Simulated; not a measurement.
One start relaxed at several levels (unnamed code in def2-TZVP with def2 ECPs; PBE unrestricted, r2SCAN unrestricted, B3LYP (VWN5) unrestricted, PBE0 unrestricted): SnCl2, multiplicity 1.

```xyz
3

Sn     0.0117    -0.0116     1.0246
Cl     1.1591     1.3841    -0.5348
Cl    -1.1708    -1.3726    -0.4898
```
Charge 0, spin multiplicity 1.

Bonds are judged by distance (1.2 times the sum of covalent radii, 1.32 for bridging hydrogen, 1.5 where pieces are held stiffly; atoms across a flat four-ring of two O, N, S or halogen bridges, and doubly bridged s-block atoms, are not joined).

```
level         first stationary point  lowering from it (kcal/mol)         final structure  point group  Cl–Sn bonds (Å)  lowest mode (cm⁻¹)  rough cost (core-s, shared machine)
------------  ----------------------  ---------------------------  ----------------------  -----------  ---------------  ------------------  -----------------------------------
PBE                          minimum                          0.0  same bonds, bent, 100°          C2v            2.390                 111                                   50
r2SCAN                       minimum                          0.0   same bonds, bent, 98°          C2v            2.368                 122                                   80
B3LYP (VWN5)                 minimum                          0.0  same bonds, bent, 100°          C2v            2.391                 115                                   80
PBE0                         minimum                          0.0   same bonds, bent, 99°          C2v            2.364                 120                                   80
```

No other multiplicity that converged ends lower. At the end point <S²> = 0.00. Spin–orbit coupling is left out, which matters for heavy atoms.
